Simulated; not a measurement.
Results of a calculation; reference values are marked as such.
Task: The mean radii <r> (bohr) of the occupied orbitals of an atom or ion are listed with their occupations. Code: a radial shooting solver on a logarithmic mesh with Libxc functionals. Model: non-relativistic Kohn-Sham, TPSS, spin-polarised, spherical densities, point nucleus; meta-GGA in the generalised Kohn-Sham scheme.

orbital  occ.      <r>
1s up       1  0.01481
1s down     1  0.01481
2s up       1  0.06130
2s down     1  0.06127
2p up       3  0.05164
2p down     3  0.05160
3s up       1   0.1445
3s down     1   0.1447
3p up       3   0.1360
3p down     3   0.1362
3d up       3   0.1164

Name the element and its charge. Open shells, if any, are filled with parallel spins first.

Result: Z = 102, nobelium, charge +81: No81+ in [Ar] 3d3. The 1s radius gives Z: for a bare nucleus <r> = 1.5/Z, 0.01471 bohr for Z = 102, and screening makes it slightly larger (0.01481 here). The occupations add up to 21, and the charge is Z minus that.

Cost: the run behind this took 0.14 s of wall time on one thread (processor not recorded).
